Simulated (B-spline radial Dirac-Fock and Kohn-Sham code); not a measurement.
Elastic scattering of 56.7 keV electrons by the free moscovium atom

The computed values come from a radial atomic solver: relativistic (Dirac) partial waves in the static field of the Dirac-Fock atom with Furness-McCarthy exchange, without polarisation or absorption potentials.

```tsv
θ (°)	dσ/dΩ (a₀²/sr)	Sherman function
0	905	0.000
0.5	631	0.000
1	316	0.000
2	87.3	0.000
4	13.5	0.000
8	1.62	0.002
12	0.462	0.004
16	0.185	0.001
24	0.0537	-0.018
32	0.0215	-0.036
45	0.00655	0.026
60	0.00231	0.263
75	0.00115	0.333
90	0.000817	-0.055
105	0.000756	-0.528
120	0.000807	-0.718
135	0.000901	-0.653
150	0.000995	-0.466
165	0.00106	-0.238
180	0.00109	0.000
```

The total elastic cross section is 1.71 a₀², the first transport cross section 0.0219 a₀² and the second, weighted with (3/2) sin²θ, 0.0408 a₀². The mean deflection is ⟨1 − cos θ⟩ = 0.0128, and 0.31 % of the collisions scatter beyond 90°.

On this grid of angles the cross section has a minimum near 105°.

Phase shifts modulo π (rad) for κ = −1 to −5: 0.476, -1.471, 0.695, 0.054, -0.406.
